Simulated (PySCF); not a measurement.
Computed vibrations of [Eu(CH3)3]−

[Eu(CH3)3]− (singlet in the valence; each metal's 4f electrons, 7 of them, lie in its core potential, out of spins and levels). PySCF 2.14.0, RKS PBE0, Eu lcecp-0-SVP with ECP53, C def2-SVP, H def2-SVP; non-relativistic Hamiltonian with scalar-relativistic core potentials where named; density fitting; no spin-orbit coupling. Central differences of gradients.

```xyz
13

Eu    0.0000    0.0000    0.0021
C     2.7096   -0.0044   -0.0054
H     3.1484    0.2896   -0.9866
H     3.1726    0.7013    0.7212
H     3.1726   -0.9909    0.2222
C    -1.3509    2.3488   -0.0054
H    -1.8250    2.5818   -0.9866
H    -2.1936    2.3969    0.7212
H    -0.7282    3.2430    0.2222
C    -1.3586   -2.3443   -0.0054
H    -1.3234   -2.8714   -0.9866
H    -0.9790   -3.0982    0.7212
H    -2.4445   -2.2521    0.2222
```

Run from Python with OMP_NUM_THREADS=2. Where DIIS fails, smearing, a level shift and second-order steps follow.
It took 2.4 min on 2 threads of Arm Neoverse V1, with other jobs on the host.

**Question.** What are the harmonic wavenumbers and infrared intensities?

**Answer.** Modes are labelled in C3; negative numbers are unstable modes, those under 60 cm⁻¹ near the noise; a finer grid moves soft modes by up to 10 cm⁻¹.
```csv
cm⁻¹,km/mol,symmetry
-37,–,a
-37,–,e
-37,–,e
42,40.6,a
64,3.6,e
64,3.6,e
254,0.4,a
268,7.9,e
268,7.9,e
275,29.9,e
275,29.9,e
295,18.0,a
316,257.3,a
365,153.6,e
365,153.6,e
1065,0.2,e
1065,0.2,e
1066,0.0,a
1419,0.5,a
1421,1.4,e
1421,1.4,e
1423,1.8,e
1423,1.8,e
1423,11.7,a
2932,159.7,e
2932,159.7,e
2936,1.8,a
3008,0.5,e
3008,0.5,e
3009,307.6,a
3016,0.7,a
3018,152.3,e
3018,152.3,e
```

**Question.** Is this a minimum?

**Answer.** Probably not: 3 unstable, though so soft as to be near the noise; the lowest moves the atoms so:
```
Eu   0.00  0.00  0.00
C    0.00  0.00  0.00
H    0.00  0.33  0.10
H   -0.01 -0.24  0.23
H    0.01 -0.07 -0.32
C    0.00  0.00  0.00
H   -0.28 -0.16  0.10
H    0.21  0.11  0.23
H    0.06  0.04 -0.32
C    0.00  0.00  0.00
H    0.28 -0.17  0.10
H   -0.20  0.13  0.23
H   -0.07  0.03 -0.32
```

An lcecp potential fixes the number of 4f electrons, so in runs with it no electron can move into or out of that shell.
